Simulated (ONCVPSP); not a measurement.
**Cutoff test, molybdenum (Mo), ONCV**

Mo (Z = 42), optimised norm-conserving Vanderbilt (ONCV), made with ONCVPSP 4.0.1 (LDA (Perdew-Zunger), scalar-relativistic). Core [Kr], reference 4d5 5p1. Waves: s scattering state at 0.37 Ha: rc 2.85 bohr, ncon 4, nbas 7, qcut 2.1 1/bohr, 1 projector; 5p: rc 3.00 bohr, ncon 4, nbas 9, qcut 2.4 1/bohr, 2 projectors, debl 3.7 Ha; 4d: rc 2.30 bohr, ncon 5, nbas 9, qcut 7.6 1/bohr, 2 projectors, debl 2.9 Ha. Local part: polynomial inside 1.75 bohr (lpopt 2, dvloc0 1 Ha). Core correction: none.

In the s channel the program set the typed energies aside and used 0.050 Ha.

Problem. For each optimised wave give the share of its norm inside rc, the residual kinetic energy above qcut (Ha) and the cutoffs (Ha) for errors of 10, 1, 0.1 and 0.01 mHa per electron.

Solution.

| wave | norm inside rc | residual KE | 10 mHa | 1 mHa | 0.1 mHa | 0.01 mHa |
| --- | --- | --- | --- | --- | --- | --- |
| s projector 1 | 0.106 | 1.8e-03 | 1.2 | 2.9 | 11.7 | 14.8 |
| 5p | 0.146 | 9.4e-05 | 0.4 | 1.6 | 2.8 | 7.6 |
| p projector 2 | 0.210 | 4.4e-01 | 10.2 | 34.4 | 39.5 | 49.8 |
| 4d | 0.717 | 3.1e-08 | 13.3 | 17.5 | 21.0 | 23.7 |
| d projector 2 | 0.164 | 1.5e-06 | 15.3 | 19.9 | 23.6 | 26.5 |

The occupied waves need 17 Ha and 21 Ha for 1 and 0.1 mHa. Note: no bound ghost flagged but for a GHOST(-) flag that falls on a real empty level of the atom; GHOST(+) flagged for s at 10.9 eV, p at 113.6 eV. 2 of 4 tests not solved or not reliable.

Time and hardware: the ONCVPSP run behind this took 3 s of wall time on one thread (processor not recorded).
